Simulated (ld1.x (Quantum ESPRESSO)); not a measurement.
## Transferability test, ultrasoft potential for tellurium (Te)

- Element: tellurium (Te)
- Generator: ld1.x (Quantum ESPRESSO) 7.5
- Type: ultrasoft
- Functional: LDA (PZ)
- Relativity: scalar-relativistic
- Frozen core: [Kr] 4d10
- Valence charge: 6
- Reference configuration: 5s2 5p4
- Partial waves: 5s (bound): rcut 1.55, rcutus 1.80 bohr; 5s channel at -0.55 Ry: rcut 1.55, rcutus 1.80 bohr; 5p (bound): rcut 1.95, rcutus 2.20 bohr; 5p channel at 1.3 Ry: rcut 1.95, rcutus 2.20 bohr; 5d channel at 0.05 Ry: rc 2.05 bohr
- Local potential: the d channel
- Core correction: none
- Augmentation charge: PSQ, radius 1.65 bohr

Energies are relative to the spin-unpolarised reference configuration 5s2 5p4; without spin polarisation the order of configurations can differ from experiment. Spin-polarised rows fill each open shell by Hund’s rule, majority spin first.

Its overlap operator is not positive definite in a basis up to 400 Ry (lowest eigenvalue s -0.15), so the file is unfit for use: the generalised eigenproblem breaks down once the basis is large enough, and its test numbers describe a broken file.

```
   valence configuration  charge  ΔE all-electron (eV)  error AE − PS (meV)
                 5s2 5p3      +1                 9.916                 -0.7
                 5s2 5p2      +2                28.089                 +3.6
                 5s2 5p1      +3                55.321                  +23
               5s2 5p3.5    +0.5                 3.985                 -0.7
                 5s2 5p0      +4                92.227                  +94
                 5s1 5p5       0                 9.353                  +10
                 5s1 5p4      +1                19.846                 +4.7
5s2 5p4 (spin-polarised)       0                -0.480                  +97
5s2 5p3 (spin-polarised)      +1                 8.605                 +306
```

Levels in the configuration 5s2 5p3.5:

```json
{"level": "5s", "all-electron (eV)": "-19.408", "pseudo (eV)": "-19.409"}
{"level": "5p", "all-electron (eV)": "-9.874", "pseudo (eV)": "-9.872"}
```

The ghost test of this file was not conclusive.

Timing: the calculation behind this took 1.6 s of wall time on one thread (processor not recorded).
